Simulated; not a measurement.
The numbers below are computed, except where a source is named.
Ionisation ladder of thorium, from Th to Th21+. Each ion is in the ground configuration listed by NIST, and IE = E(next ion) - E(this ion). Level of theory: non-relativistic Kohn-Sham, PBE, spin-polarised, spherical densities, point nucleus; open shells are filled with parallel spins first (spin-orbit coupling, left out, can overturn this in heavy ions); relativity is left out, which matters for an element this heavy (a radial shooting solver on a logarithmic mesh with Libxc functionals).

| species | configuration | E (hartree) | IE, Delta-SCF (eV) | <r> HOMO (bohr) | IE, NIST (eV) | kind | error (eV) |
|---|---|---|---|---|---|---|---|
| Th | [Rn] 6d2 7s2 | -24363.5932 | 8.264 | 4.74 | 6.307 | exp. | +1.958 |
| Th+ | [Rn] 6d1 7s2 | -24363.2895 | 2.740 | 4.15 | 12.1 | exp. | -9.360 |
| Th2+ | [Rn] 5f1 6d1 | -24363.1888 | 18.864 | 2.73 | 18.32 | semi-emp. | +0.544 |
| Th3+ | [Rn] 5f1 | -24362.4956 | 35.441 | 1.40 | 28.65 | exp. | +6.793 |
| Th4+ | [Rn] | -24361.1932 | 59.551 | 1.86 | 58 | theory | +1.551 |
| Th5+ | [Hg] 6p5 | -24359.0047 | 70.917 | 1.82 | 69 | theory | +1.817 |
| Th6+ | [Hg] 6p4 | -24356.3985 | 82.468 | 1.78 | 82 | theory | +0.468 |
| Th7+ | [Hg] 6p3 | -24353.3679 | 97.722 | 1.74 | 95 | theory | +2.722 |
| Th8+ | [Hg] 6p2 | -24349.7766 | 110.22 | 1.71 | 118 | theory | -7.8 |
| Th9+ | [Hg] 6p1 | -24345.7261 | 122.81 | 1.68 | 133 | theory | -10.2 |
| Th10+ | [Hg] | -24341.2130 | 152.44 | 1.55 | 165 | theory | -12.6 |
| Th11+ | [Xe] 4f14 5d10 6s1 | -24335.6111 | 167.75 | 1.52 | 181 | theory | -13.3 |
| Th12+ | [Xe] 4f14 5d10 | -24329.4465 | 268.00 | 0.894 | 262 | theory | +6.0 |
| Th13+ | [Xe] 4f14 5d9 | -24319.5977 | 292.11 | 0.883 | 285 | theory | +7.1 |
| Th14+ | [Xe] 4f14 5d8 | -24308.8629 | 316.59 | 0.872 | 310 | theory | +6.6 |
| Th15+ | [Xe] 4f14 5d7 | -24297.2284 | 341.40 | 0.862 | 336 | theory | +5.4 |
| Th16+ | [Xe] 4f14 5d6 | -24284.6821 | 366.50 | 0.852 | 362 | theory | +4.5 |
| Th17+ | [Xe] 4f14 5d5 | -24271.2135 | 399.00 | 0.841 | 389 | theory | +10.0 |
| Th18+ | [Xe] 4f14 5d4 | -24256.5506 | 425.47 | 0.831 | 424 | theory | +1.5 |
| Th19+ | [Xe] 4f14 5d3 | -24240.9146 | 452.26 | 0.823 | 451 | theory | +1.3 |
| Th20+ | [Xe] 4f14 5d2 | -24224.2942 | 479.33 | 0.814 | 480 | theory | -0.7 |
| Th21+ | [Xe] 4f14 5d1 | -24206.6792 | 506.63 | 0.806 | 508 | theory | -1.4 |

Reference values: NIST Atomic Spectra Database (exp. = measured, semi-emp. = semi-empirical, theory = theoretical value adopted there). Errors are taken from the NIST values before rounding. The ionisation energy per charge of the ion left behind rises most, in proportion, at Th2+ ([Rn] 5f1 6d1), from 1.370 to 6.288 eV. Against the entries that are not theoretical the mean signed error is -4.9 % and the largest -77.4 %. Relativity is left out here, which matters for elements this heavy. Open shells are spherical and high-spin; term and fine-structure splittings are not resolved. Where the value falls from one ion to the next, the NIST configurations are not the lowest of this model.

Run times: 23 timed runs behind this took 0.17 to 0.25 s of wall time each (median 0.22 s), on one thread (processor not recorded).
